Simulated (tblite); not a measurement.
C₆H₁₀FNSi.
Atom-mapped SMILES: `[CH:1]#[C:2][C@@H:3]1[CH2:4][CH2:5][C@H:6]1[NH:7][SiH2:8][F:9]` (hydrogens: H10 on C1; H11 on C3; H12, H13 on C4; H14, H15 on C5; H16 on C6; H17 on N7; H18, H19 on Si8)

Cartesian coordinates in Å at the GFN2-xTB level; atoms count from 1:
```
atom  x, y, z in Å
C1    -2.0707    2.0285    1.2426
C2    -1.5996    1.2336    0.4805
C3    -1.0178    0.2452   -0.3866
C4    -1.7395   -1.1163   -0.4937
C5    -0.3979   -1.8339   -0.2906
C6     0.2359   -0.5053    0.1601
N7     1.5105   -0.1678   -0.3833
Si8    2.5707    0.9953    0.2890
F9     3.8137    0.9688   -0.7327
H10   -2.4911    2.7377    1.8909
H11   -0.8136    0.6823   -1.3674
H12   -2.4321   -1.2740    0.3304
H13   -2.2527   -1.3068   -1.4336
H14   -0.3831   -2.6426    0.4359
H15    0.0343   -2.1898   -1.2246
H16    0.2949   -0.4205    1.2464
H17    1.5593   -0.3296   -1.3800
H18    2.1230    2.3840    0.2906
H19    3.0462    0.5203    1.5785
```

Level: GFN2-xTB in tblite, geometry and Hessian alike; calculated harmonic values, unscaled, isolated species. Against measured fundamentals such values can be off by several per cent, at times by over 20. Modes of hydrogen on silicon can be 10 to 20 % off. One conformer, not necessarily the lowest.

Harmonic wavenumbers (cm⁻¹): 40.6, 47.6, 64.9, 132.0, 146.1, 189.6, 241.1, 336.1, 362.8, 438.4, 476.5, 489.8, 542.2, 568.8, 624.0, 653.7, 665.7, 733.7, 801.8, 816.2, 824.8, 830.9, 925.9, 975.8, 1009.3, 1031.3, 1064.6, 1086.7, 1116.2, 1150.0, 1182.3, 1203.1, 1222.2, 1233.5, 1240.9, 1271.6, 1307.6, 1388.9, 1469.8, 1484.9, 2274.9, 2284.2, 2332.1, 2943.7, 2971.4, 3001.3, 3016.6, 3019.4, 3026.3, 3397.6, 3423.3.

A = 2194, B = 772.4, C = 608.8 MHz; mass 143.057 u (most abundant isotopes); point group C1, symmetry number 1.

Question: What is the zero-point energy?

Answer: Half the sum of the wavenumbers: 31541 cm⁻¹ = 377.32 kJ/mol.

Question: What is S at 200 K and 1 bar for an ideal gas of classical rigid rotors and harmonic oscillators?

Answer: Translation 162.46, rotation 121.05, vibration 92.19: S = 375.7 J/(mol K).

Question: And Cp and H(200 K) − H(0)?

Answer: Cp = 125.04 J/(mol K), of which vibrations give 91.78 (their classical limit is 51 R = 424.0); H(200 K) − H(0) = 16.16 kJ/mol without the zero-point energy, 9.51 from vibrations.

Question: What must be added to the electronic energy to get the Gibbs energy at 200 K and 1 bar?

Answer: ZPE + [H(200 K) − H(0)] − T·S = 377.32 + 16.16 − 75.14 = 318.34 kJ/mol.

Question: Which modes carry the vibrational entropy at 200 K?

Answer: 40.6 cm⁻¹: 18.58; 47.6 cm⁻¹: 17.27; 64.9 cm⁻¹: 14.72; 132.0 cm⁻¹: 9.05; 146.1 cm⁻¹: 8.27; 189.6 cm⁻¹: 6.35 J/(mol K); the other 45 give 17.96 together.

Question: Blend soft modes into free rotors: weight 1/[1 + (100 cm⁻¹/ν̃)⁴] for the oscillator and the rest for a rotor with moment μB/(μ + B), μ = h/(8π²ν), B = 10⁻⁴⁴ kg m². What vibrational entropy results?

Answer: 82.12 J/(mol K) in place of 92.19, which changes −T·S at 200 K by +2.01 kJ/mol.

Question: How do the functions run with temperature in this model?

Answer: 
| T (K) | S (J/(mol K)) | Cp (J/(mol K)) | H − H(0) (kJ/mol) | G − H(0) (kJ/mol) | ln q(vib) |
| --- | --- | --- | --- | --- | --- |
| 100 | 306.1 | 81.9 | 5.88 | -24.74 | 2.43 |
| 300 | 435.4 | 172.5 | 31.04 | -99.58 | 8.20 |
| 500 | 543.2 | 251.3 | 73.93 | -197.67 | 13.79 |
| 800 | 678.3 | 322.2 | 161.00 | -381.65 | 21.73 |
| 1000 | 753.6 | 352.2 | 228.60 | -525.01 | 26.61 |

q(vib) and H(0) count from the zero-point level.

Hindered rotation and anharmonicity are outside this model. Other conformers, if any are populated, would add a mixing term that is left out. The structure is chiral; the term R ln 2 for an equal mix with its mirror image is left out.

Run time: the GFN2-xTB harmonic vibrations run behind this (19 atoms in its input) took 1.3 s of wall time on one thread of Arm Neoverse N1. The host was shared, so the time is rough.
